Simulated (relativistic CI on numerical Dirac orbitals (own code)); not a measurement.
# Level scheme of At61+

These numbers are calculated, not measured: Dirac-Coulomb-Breit CI, KLI orbitals optimised for each configuration, model QED (radiative potential, 1s self-energy scaled to tabulated hydrogen-like ionisation energies), unscaled Slater integrals (own radial code, finite nucleus).

CI space (outside the closed core [Ne]): 3s2 3p6 3d6, 3s2 3p5 3d7, 3s2 3p4 3d8, 3s 3p6 3d7, 3p6 3d8, 3s 3p5 3d8, 3s2 3p6 3d5 4s, 3s2 3p6 3d5 4p, 3s2 3p4 3d7 4s, 3s2 3p6 3d5 4d, 3s2 3p5 3d6 4s, 3s2 3p6 3d5 4f, 3s2 3p6 3d4 4s2, 3s 3p6 3d6 4s, 3p6 3d7 4s, 3s2 3p6 3d5 5s. Levels of other configurations are missing.

The lowest level is 3s2 3p6 3d6 3F_4, with 42 % of that term; Hund's rules for 3s2 3p6 3d6 give 5D with J = 4, of which the calculation keeps J, while another term leads.

```
No.  Configuration  Term  J   E (eV)    %  Landé g  Lifetime (s)
  1    3s2 3p6 3d6    3F  4    0.000   42    1.214              
  2    3s2 3p6 3d6    3P  2    9.907   37    1.233      2.33e+01
  3    3s2 3p6 3d6    3P  0   33.438   57               8.26e-02
  4    3s2 3p6 3d6    5D  3  127.683   56    1.309      3.67e-08
  5    3s2 3p6 3d6    5D  4  128.312   46    1.178      4.24e-08
  6    3s2 3p6 3d6    5D  1  133.759   42    1.230      3.22e-08
  7    3s2 3p6 3d6    3H  6  137.373   64    1.091      1.55e-03
  8    3s2 3p6 3d6    3G  5  137.686   62    1.121      1.98e-07
  9    3s2 3p6 3d6    3F  2  146.632   46    0.995      6.67e-08
 10    3s2 3p6 3d6    3D  3  148.520   34    1.064      1.14e-07
 11    3s2 3p6 3d6    3P  0  159.016   58               7.89e-06
 12    3s2 3p6 3d6    1G  4  165.666   48    1.046      3.58e-06
 13    3s2 3p6 3d6    3P  1  167.239   72    1.252      8.61e-08
 14    3s2 3p6 3d6    3D  2  167.653   27    1.109      5.01e-07
 15    3s2 3p6 3d6    3F  3  168.320   58    1.050      1.70e-07
 16    3s2 3p6 3d6    5D  2  261.264   66    1.415      1.82e-08
 17    3s2 3p6 3d6    5D  0  264.457   66               1.63e-08
 18    3s2 3p6 3d6    3H  4  267.773   42    1.097      2.36e-08
 19    3s2 3p6 3d6    5D  3  271.685   36    1.198      2.48e-08
 20    3s2 3p6 3d6    3H  5  272.886   62    1.080      3.96e-08
 21    3s2 3p6 3d6    1I  6  276.342   64    1.044      7.04e-08
 22    3s2 3p6 3d6    3F  3  281.826   42    0.976      3.57e-08
 23    3s2 3p6 3d6    3D  1  283.813   51    0.972      2.93e-08
 24    3s2 3p6 3d6    1G  4  285.824   48    1.033      5.02e-08
 25    3s2 3p6 3d6    3F  2  287.994   35    1.043      4.32e-08
 26    3s2 3p6 3d6    3F  2  302.413   64    0.889      2.80e-08
 27    3s2 3p6 3d6    3F  4  308.523   62    1.148      4.58e-08
 28    3s2 3p6 3d6    1D  2  329.228   74    1.028      5.22e-08
 29    3s2 3p6 3d6    1S  0  351.557   78               3.99e-08
 30    3s2 3p6 3d6    3P  1  402.632   57    1.486      1.19e-08
 31    3s2 3p6 3d6    1G  4  416.817   34    1.024      1.79e-08
 32    3s2 3p6 3d6    3P  2  424.438   28    1.162      1.84e-08
 33    3s2 3p6 3d6    3F  3  427.363   36    1.057      1.92e-08
 34    3s2 3p5 3d7   5G°  6  517.499   60    1.243      2.38e-11
 35    3s2 3p5 3d7   3G°  5  530.407   46    1.217      1.91e-12
 36    3s2 3p5 3d7   3P°  0  531.000   59               2.24e-11
 37    3s2 3p5 3d7   3D°  3  532.439   52    1.233      4.12e-12
 38    3s2 3p5 3d7   3P°  2  549.179   34    1.246      5.21e-12
 39    3s2 3p5 3d7   3F°  4  549.619   55    1.254      1.72e-11
 40    3s2 3p6 3d6    3P  0  551.651   62               9.93e-09
 41    3s2 3p5 3d7   3P°  2  564.914   35    1.215      6.35e-13
 42    3s2 3p5 3d7   3F°  4  572.418   41    1.203      3.63e-13
 43    3s2 3p5 3d7   3D°  3  573.235   50    1.205      1.05e-12
 44    3s2 3p5 3d7   3D°  3  587.486   39    1.267      2.70e-13
 45    3s2 3p5 3d7   1P°  1  588.764   29    1.189      6.00e-13
 46    3s2 3p5 3d7   3P°  1  603.189   34    1.170      2.72e-13
 47    3s2 3p5 3d7   5G°  5  653.374   61    1.230      5.64e-12
 48    3s2 3p5 3d7   3H°  6  659.387   41    1.165      6.09e-12
 49    3s2 3p5 3d7   5F°  4  664.981   30    1.230      2.50e-12
 50    3s2 3p5 3d7   5D°  3  670.250   20    1.147      2.33e-12
 51    3s2 3p5 3d7   3D°  2  670.301   40    1.273      1.66e-12
 52    3s2 3p5 3d7   5D°  4  673.981   41    1.245      2.17e-12
 53    3s2 3p5 3d7   3P°  1  674.773   57    1.528      1.62e-12
 54    3s2 3p5 3d7   3I°  7  676.696  100    1.127      6.98e-12
 55    3s2 3p5 3d7   5S°  2  680.701   25    1.276      1.86e-12
 56    3s2 3p5 3d7   3F°  4  684.580   31    1.166      6.94e-13
 57    3s2 3p5 3d7   3H°  5  685.393   43    1.123      8.15e-13
 58    3s2 3p5 3d7   5D°  3  688.344   24    1.343      5.18e-13
 59    3s2 3p5 3d7   3D°  3  689.400   36    1.106      1.39e-12
 60    3s2 3p5 3d7   3G°  5  691.136   47    1.098      1.66e-12
 61    3s2 3p5 3d7   1G°  4  692.449   45    1.068      1.82e-12
 62    3s2 3p5 3d7   3H°  6  695.239   63    1.101      5.61e-13
 63    3s2 3p5 3d7   3F°  2  699.833   39    0.982      4.87e-13
 64    3s2 3p5 3d7   3D°  1  701.521   52    0.743      5.05e-13
 65    3s2 3p5 3d7   3D°  2  711.247   45    1.081      9.28e-13
 66    3s2 3p5 3d7   3P°  0  712.692   53               2.91e-13
 67    3s2 3p5 3d7   3G°  3  715.551   28    1.100      3.99e-13
 68    3s2 3p5 3d7   5D°  2  716.243   26    1.326      3.09e-13
 69    3s2 3p5 3d7   3F°  3  719.710   36    1.148      3.03e-13
 70    3s2 3p5 3d7   3G°  5  722.539   44    1.092      2.78e-13
```

Energies count from the lowest computed level; ° marks odd parity; lifetimes are radiative, by E1, M1, E2, M2 decay to levels of this space only.

The mean weight of the leading LS term, summed over parents, in these 70 levels is 47 %, and that of the leading jj configuration (from the same eigenvectors) 98 %, so jj coupling describes them better and the LS labels are nominal.

At this charge energies of transitions that change n are usually good to better than 1 %, and those within a shell (Δn = 0) to a few per cent.

LS names give the leading component of a level, which can be under half, so a name can repeat, a term be missing and a line seem to break the LS rules.

Run time: the calculation behind this took 1.6 s of wall time on one thread (processor not recorded).
